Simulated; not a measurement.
Problem. The mean radii <r> (bohr) of the occupied orbitals of an atom or ion are listed with their occupations. All-electron calculation, scalar-relativistic Kohn-Sham, PBE, spin-unpolarised, spherical densities, finite nucleus; Fermi nuclear charge, rms radius of each element as measured or else 0.836 A^(1/3) + 0.57 fm. Program: a radial shooting solver on a logarithmic mesh with Libxc functionals.

| orbital | occ. | <r> |
|---|---|---|
| 1s | 2 | 0.01051 |
| 2s | 2 | 0.04408 |
| 2p | 6 | 0.04359 |
| 3s | 2 | 0.1147 |
| 3p | 6 | 0.1231 |
| 3d | 10 | 0.1133 |
| 4s | 2 | 0.2449 |
| 4p | 6 | 0.2720 |
| 4d | 10 | 0.2808 |
| 4f | 14 | 0.2679 |
| 5s | 2 | 0.4875 |
| 5p | 6 | 0.5601 |
| 5d | 10 | 0.6367 |
| 6s | 2 | 1.022 |
| 6p | 6 | 1.276 |
| 5f | 14 | 0.7986 |
| 6d | 4 | 1.787 |
| 7p | 1 | 3.069 |

Name the element and its charge.

Solution. Z = 108, hassium, charge +3: Hs3+ in [Rn] 5f14 6d4 7p1. The 1s radius gives Z: for a bare nucleus <r> = (2 gamma + 1)/(2Z) with gamma = sqrt(1 - (Z/c)^2), 0.01033 bohr for Z = 108, and screening makes it slightly larger (0.01051 here). The occupations add up to 105, and the charge is Z minus that.

Run time: the calculation behind this took 0.29 s (wall time) on one thread (processor not recorded).
